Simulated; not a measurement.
`F[Si](F)(Cl)Cl` + `CN[CH2][GeH3]` → `F[Si](Cl)(Cl)[GeH3]` + `CNCF`  (formal exchange of groups at the Si–F bond)

Calculated with an electronic-structure code (gas phase, PBE0-D4/def2-TZVP geometries, no zero-point term in ΔE). CBS: MP2 limit from def2 TZ/QZ plus the TZ coupled-cluster correction, frozen cores. This one scheme is used for every species. Functionals use def2-TZVPP. B3LYP here is the variant with VWN-RPA as its local correlation; programs differ in this. For Ge outer-core shells are correlated without core-valence functions, which leaves a few kJ/mol of doubt a bond. Scalar relativity is left out up to krypton. One conformer a species, not always the lowest.

| level | ΔE (kJ/mol) | difference from CCSD(T)/CBS |
| --- | --- | --- |
| r2SCAN-D4 | 141.5 | -14.5 |
| B3LYP-D4 | 136.1 | -19.9 |
| PBE0 | 132.5 | -23.5 |
| CCSD/def2-TZVPP | 157.6 | 1.6 |
| CCSD(T)/def2-TZVPP | 155.7 | -0.3 |
| MP2/def2-QZVPP | 167.3 | 11.3 |
| SCS-MP2/def2-QZVPP | 164.3 | 8.3 |
| HF/CBS(def2) | 159.0 | 3.0 |
| MP2/CBS(def2) | 166.5 | 10.5 |
| CCSD/CBS(def2) | 157.9 | 1.9 |
| CCSD(T)/CBS | 156.0 | 0 |

Largest T1 diagnostic among the species: 0.011.

From PBE to PBE0 (25 % exact exchange), in def2-TZVPP and without D4, ΔE moves by +11.0 kJ/mol.

CCSD(T)/CBS has its own doubt, a few kJ/mol and more with outer-core shells, so smaller differences from it don't rank the levels.

Wall-clock times of runs on species here (5 to 13 atoms): PBE0-D4/def2-TZVPP single point (4 runs), 2.5 to 4.1 s each on 2 to 4 threads; CCSD(T)/def2-TZVPP single point (4 runs), 3.5 s to 5.4 min each on 2 to 4 threads, plus one NVIDIA H100 GPU for one of the runs. They ran on various AMD EPYC and Arm Neoverse processors. The hosts and some GPUs were shared, so the times are rough. The program was a development build.
